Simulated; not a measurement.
Ni II, 27 electrons, occupied as [Ar] 3d9. Method: scalar-relativistic Kohn-Sham, SCAN, spin-polarised, spherical densities, finite nucleus; open shells are filled with parallel spins first; meta-GGA in the generalised Kohn-Sham scheme; Fermi nuclear charge, rms radius 3.7757 fm; computed with a radial shooting solver on a logarithmic mesh with Libxc functionals.

Unscreened Slater integrals over Kohn-Sham orbitals (cm^-1). They are taken over the spin-up orbitals.

F0(3d,3d): 197600
F2(3d,3d): 88062
F4(3d,3d): 54185
F0(3d,3p): 221560
F2(3d,3p): 101960
G1(3d,3p): 126160
G3(3d,3p): 75807
F0(3d,3s): 226460
G2(3d,3s): 94980
F0(3p,3p): 253280
F2(3p,3p): 126380
F0(3p,3s): 259520
G1(3p,3s): 171780
F0(3s,3s): 266340

Derived for the open shells (J is the average intra-shell exchange parameter used in DFT+U). 3d: Racah B = F2/49 - 5 F4/441 = 1183 cm^-1, C = 35 F4/441 = 4300 cm^-1, C/B = 3.64, F4/F2 = 0.615, J = (F2 + F4)/14 = 10160 cm^-1.

Run time: the calculation behind this needed 0.22 s (wall time) on one thread (processor not recorded).
